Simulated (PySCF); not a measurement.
**Interval between two levels of Po³⁺ by level of theory**

Po³⁺ [Xe] 4f14 5d10 6s2 6p1 [2P3/2, M_J = 3/2] → Po³⁺ [Xe] 4f14 5d10 6s1 6p1 7s1 [4P5/2, M_J = 5/2], as a difference of total energies. All numbers are calculated (PySCF 2.14, the two-component X2C-1e Hamiltonian, in x2c-SVPall-2c with one added diffuse shell each of s, p type (8s12p7d2f, 93 functions)). Correlated levels: [Kr] 4d10 4f14 frozen; the 22 highest virtual spinors dropped. "Screened" scales the spin-orbit matrix elements by Boettger's factors to mimic the two-electron term; Breit and QED terms are absent.

```tsv
method	interval between two levels (cm⁻¹)
GHF (spin-free)	201440
GMP2 (spin-free)	212620
GHF (screened spin-orbit)	202470
GMP2 (screened spin-orbit)	213830
```

The labels give the starting determinants; with spin-orbit coupling the two ends relaxed to ⟨J²⟩ = 3.76, ⟨L²⟩ = 2.21, ⟨S²⟩ = 0.96 and ⟨J²⟩ = 8.76, ⟨L²⟩ = 2.21, ⟨S²⟩ = 3.96.
